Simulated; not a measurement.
Task: Sg89+, configuration [Ne] 3s2 3p5. All-electron calculation, Dirac Kohn-Sham, PBEsol, spin-unpolarised, spherical densities, finite nucleus; open shells fill j = l - 1/2 first; Fermi nuclear charge, rms radius 5.97 fm (estimated from 0.836 A^(1/3) + 0.57 fm). Program: a radial shooting solver on a logarithmic mesh with Libxc functionals. Some entries of the table are withheld. Estimate them.

| orbital | occ. | eigenvalue (eV) | <r> (bohr) |
|---|---|---|---|
| 1s1/2 | 2 | -173987.5 | 0.01088 |
| 2s1/2 | 2 | -41309.27 | 0.04439 |
| 2p1/2 | 2 | -40475.22 | 0.03497 |
| 2p3/2 | 4 | -32382.89 | 0.04701 |
| 3s1/2 | 2 | (1) | 0.1116 |
| 3p1/2 | 2 | (2) | 0.1031 |
| 3p3/2 | 3 | (3) | 0.1216 |
| 3d3/2 | 0 | (4) | (5) |
| 3d5/2 | 0 | (6) | (7) |
| 4s1/2 | 0 | -8488.873 | 0.2134 |
| 4p1/2 | 0 | (8) | 0.2059 |
| 4p3/2 | 0 | (9) | 0.2311 |

Result: 
(1) 3s1/2 eigenvalue (eV): -16246.46
(2) 3p1/2 eigenvalue (eV): -15926.64
(3) 3p3/2 eigenvalue (eV): -13728.64
(4) 3d3/2 eigenvalue (eV): -13331.60
(5) 3d3/2 <r> (bohr): 0.1028
(6) 3d5/2 eigenvalue (eV): -12901.14
(7) 3d5/2 <r> (bohr): 0.1080
(8) 4p1/2 eigenvalue (eV): -8351.178
(9) 4p3/2 eigenvalue (eV): -7488.459

The run behind this took 0.07 s of wall time on one thread (processor not recorded).
